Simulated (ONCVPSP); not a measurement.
Pseudopotential generation for At (Z = 85): ONCV, PBE, scalar-relativistic.

```json
{"Element": "At (Z = 85)", "Generator": "ONCVPSP 4.0.1", "Type": "optimised norm-conserving Vanderbilt (ONCV)", "Functional": "PBE", "Relativity": "scalar-relativistic", "Frozen core": "[Xe] 4f14 5d10", "Valence charge": "7", "Reference configuration": "6s2 6p2 (charge +3)", "Partial waves": "6s: rc 1.40 bohr, ncon 4, nbas 8, qcut 6 1/bohr, 2 projectors, debl 2 Ha; 6p: rc 1.80 bohr, ncon 3, nbas 7, qcut 4.7 1/bohr, 2 projectors, debl 1.6 Ha; d scattering state at 0.06 Ha: rc 1.85 bohr, ncon 4, nbas 8, qcut 4.6 1/bohr, 2 projectors, debl 1.6 Ha", "Local potential": "polynomial inside 0.95 bohr (lpopt 1, dvloc0 0 Ha)", "Core correction": "none"}
```

All-electron outer shells of the reference configuration (PBE, scalar-relativistic, ld1.x):

| shell | level (eV) | outermost node (bohr) | outermost maximum (bohr) |
| --- | --- | --- | --- |
| 5p | -147.04 | 0.46 | 0.81 |
| 5d | -69.61 | 0.49 | 0.96 |
| 6s | -47.28 | 0.93 | 1.68 |
| 6p | -32.30 | 1.06 | 2.03 |

(1) Does the generator finish with these settings?

## Answers

(1) No. ONCVPSP 4.0.1 stopped with "optimize: ERROR ps0norm > uunorm, code will stop": the continuity conditions at rc already need more norm inside rc than the all-electron wave has, so norm conservation cannot be met. It happened in the s channel.

Timing: the ONCVPSP run behind this lasted 0.28 s of wall time on one thread (processor not recorded).
